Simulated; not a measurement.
Values are calculated unless marked as measured or tabulated.
Species: At LXI. Configuration: [Ar] 3d5 4s2 (not the ground configuration).

Level of theory: scalar-relativistic Kohn-Sham, r2SCAN, spin-polarised, spherical densities, finite nucleus; open shells are filled with parallel spins first (spin-orbit coupling, left out, can overturn this in heavy ions); meta-GGA in the generalised Kohn-Sham scheme; Fermi nuclear charge, rms radius 5.5391 fm (a radial shooting solver on a logarithmic mesh with Libxc functionals).

Energy parts (eV):
| part | energy |
|---|---|
| total | -526111.73 |
| kinetic | 613107.75 |
| electron-nucleus | -1204022.83 |
| Hartree | 71732.48 |
| exchange-correlation | -6929.14 |

Orbitals (lengths in bohr, moments of r in powers of bohr; <r^-3> diverges for s and p1/2):
orbital  occ.  eigenvalue (eV)      <r>  <1/r>  <r^-3>
1s up       1        -100148.1  0.01529  107.2       -
1s down     1        -100148.0  0.01529  107.2       -
2s up       1        -21537.83  0.06404  25.34       -
2s down     1        -21498.95  0.06395  25.38       -
2p up       3        -18944.12  0.05852  21.95   34470
2p down     3        -18912.40  0.05842  21.98   34600
3s up       1        -7984.283   0.1594  9.811       -
3s down     1        -7942.270   0.1598  9.767       -
3p up       3        -7233.408   0.1600  8.845    9034
3p down     3        -7191.051   0.1605  8.804    8936
3d up       5        -6586.396   0.1433  8.269    1087
3d down     0        -6530.970   0.1438  8.244    1081
4s up       1        -4031.324   0.3084  4.950       -
4s down     1        -4020.083   0.3093  4.925       -

The highest occupied level is 4s down at -4020.1 eV. The configuration is held as typed, so some empty levels lie below it. The density falls to 0.001 e/bohr^3 at r = 0.74 bohr. The electron density at the nucleus is 3.827e+06 e/bohr^3 (large components only). Spin moment in Bohr magnetons: 5. The spin density at the nucleus is 62.2 e/bohr^3 (1s -16.2, 2s -742.9, 3s 570.3, 4s 251.0). Summed over all electrons, <r^2> = 0.6053 bohr^2, which gives a Langevin (diamagnetic) susceptibility term of -0.479 x 10^-6 cm^3/mol.

Time and hardware: the run behind this took 0.18 s (wall time) on one thread (processor not recorded).
